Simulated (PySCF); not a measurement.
Spectrum to structure. The calculation used TDDFT PBE0/def2-SVPD, vertical, gas phase, core orbitals frozen in the response in PySCF. Geometries: GFN2-xTB, one conformer each.

```tsv
state	E (eV)	f	main configurations (H = HOMO, L = LUMO)
S1	4.08	0.0000	H-1→L (89%), H-2→L (8%)
S2	4.26	0.0022	H-2→L (89%)
S3	4.51	0.059	H→L (87%)
S4	4.90	0.0036	H-3→L (53%), H→L+1 (39%)
S5	5.03	0.0010	H-1→L+1 (95%)
S6	5.21	0.0002	H-2→L+1 (95%)
S7	6.12	0.708	H→L+1 (45%), H-3→L (30%), H-4→L (8%)
S8	6.14	0.0029	H-1→L+2 (94%)
```

Question: Which structure fits?
A. `C#Cc1nnc(C)cc1F`
B. `N#Cc1cc(O)ccn1`
C. `c1cnc2ccncc2c1`

Answer: C. Its S1 lies at 4.08 eV; the nearest of the others has S1 at 4.66 eV. S1 is HOMO-1→LUMO (89%), HOMO-2→LUMO (8%). Löwdin shares by element: HOMO carbon 60% or more (atoms not listed hold the other 40%); LUMO carbon 41% or more, nitrogen 13% or more (atoms not listed hold the other 46%). At the same level the other candidates give, for their lowest levels:
- `N#Cc1cc(O)ccn1`: 4.66 eV (f 0.000); 5.19 eV (f 0.012); 5.40 eV (f 0.003); 5.67 eV (f 0.186); 6.39 eV (f 0.000); T1 3.82 eV; HOMO -8.12, LUMO -1.96 eV
- `C#Cc1nnc(C)cc1F`: 3.35 eV (f 0.002); 3.92 eV (f 0.001); 4.95 eV (f 0.154); 5.21 eV (f 0.000); 5.44 eV (f 0.239); T1 2.67 eV; HOMO -6.93, LUMO -1.93 eV
Triplets come from the Tamm–Dancoff approximation.

Timing: 3 timed runs behind this (TDDFT PBE0/def2-SVPD; inputs of 13 to 16 atoms) took 43 to 63 s of wall time each, on one thread of Arm Neoverse V1 (where recorded). Some hosts were shared with other jobs.
